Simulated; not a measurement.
Results of a calculation; reference values are marked as such.
All-electron atom: S+ in [Ne] 3s2 3p3. Level of theory: scalar-relativistic Kohn-Sham, r2SCAN, spin-polarised, spherical densities, finite nucleus; open shells are filled with parallel spins first; meta-GGA in the generalised Kohn-Sham scheme; Fermi nuclear charge, rms radius 3.2611 fm (a radial shooting solver on a logarithmic mesh with Libxc functionals).

Local quantities along the radius. ELF = 1/(1 + alpha^2) is the electron localisation function; alpha = (tau - tau_W)/tau_unif compares the Pauli kinetic energy density with that of the uniform gas (summed over spins); 4 pi r^2 rho is in e/bohr; r v_xc is r times the local exchange-correlation potential of spin up (hartree bohr, multiplicative part alone); s = |grad rho|/(2 (3 pi^2)^(1/3) rho^(4/3)) is the reduced gradient. tau is taken from the large components.

r (bohr),ELF,alpha,4 pi r^2 rho,r v_xc,s
0.005745,1.000,0.01115,0.9560,-0.1203,0.4204
0.007303,1.000,0.01185,1.465,-0.1422,0.4214
0.009358,1.000,0.01289,2.245,-0.1701,0.4258
0.0119,1.000,0.01435,3.335,-0.2029,0.4335
0.01512,1.000,0.01649,4.846,-0.2419,0.4454
0.01938,1.000,0.01985,6.925,-0.2893,0.4629
0.02464,0.999,0.02501,9.438,-0.3418,0.4865
0.03132,0.999,0.03361,12.30,-0.3999,0.5188
0.04014,0.998,0.04966,15.24,-0.4641,0.5643
0.05102,0.994,0.08028,17.47,-0.5280,0.6239
0.06486,0.979,0.1463,18.40,-0.5941,0.7021
0.08312,0.912,0.3107,17.52,-0.6632,0.7985
0.1057,0.670,0.7019,15.24,-0.6134,0.8716
0.1343,0.323,1.448,12.84,-0.4999,0.8144
0.1721,0.227,1.847,12.09,-0.6290,0.5331
0.2188,0.403,1.218,13.81,-0.7337,0.3107
0.2782,0.699,0.6562,16.61,-0.9265,0.3145
0.3565,0.842,0.4330,17.65,-0.9873,0.4440
0.4532,0.862,0.4008,14.98,-1.030,0.6390
0.5807,0.741,0.5912,9.548,-0.9370,0.9347
0.7382,0.266,1.662,4.891,-0.6610,1.204
0.9385,0.100,2.994,2.958,-0.8325,0.7546
1.203,0.527,0.9479,3.139,-0.9813,0.3219
1.529,0.873,0.3807,3.316,-1.068,0.5215
1.944,0.890,0.3510,2.525,-1.089,0.8670
2.491,0.801,0.4990,1.266,-0.9789,1.455
3.166,0.526,0.9495,0.4171,-0.5958,2.611
4.025,0.136,2.516,0.08287,0.03182,5.365
5.158,0.010,10.12,0.008376,-0.1445,13.56
6.557,0.000,60.78,0.0004441,-0.06035,41.90

On this mesh the ELF has minima near r = 0.17, 0.94 bohr, which separate the shells, and maxima near 0.40 (0.86), 1.7 (0.90).

Self-consistent cycle (total energy in hartree, residual of the potential): 1: -398.426086, 2e+00; 2: -398.707140, 1e+00; 3: -398.850345, 2e-01; 4: -398.852735, 2e-02; 5: -398.852870, 4e-03; 6: -398.852878, 5e-04; 7: -398.852878, 1e-04; 8: -398.852878, 1e-04; 9: -398.852878, 6e-05; 10: -398.852878, 2e-05; 11: -398.852878, 3e-06; 12: -398.852878, 3e-06; 13: -398.852878, 2e-06; 14: -398.852878, 1e-06.

Run time: the run behind this took 0.2 s (wall time) on one thread (processor not recorded).
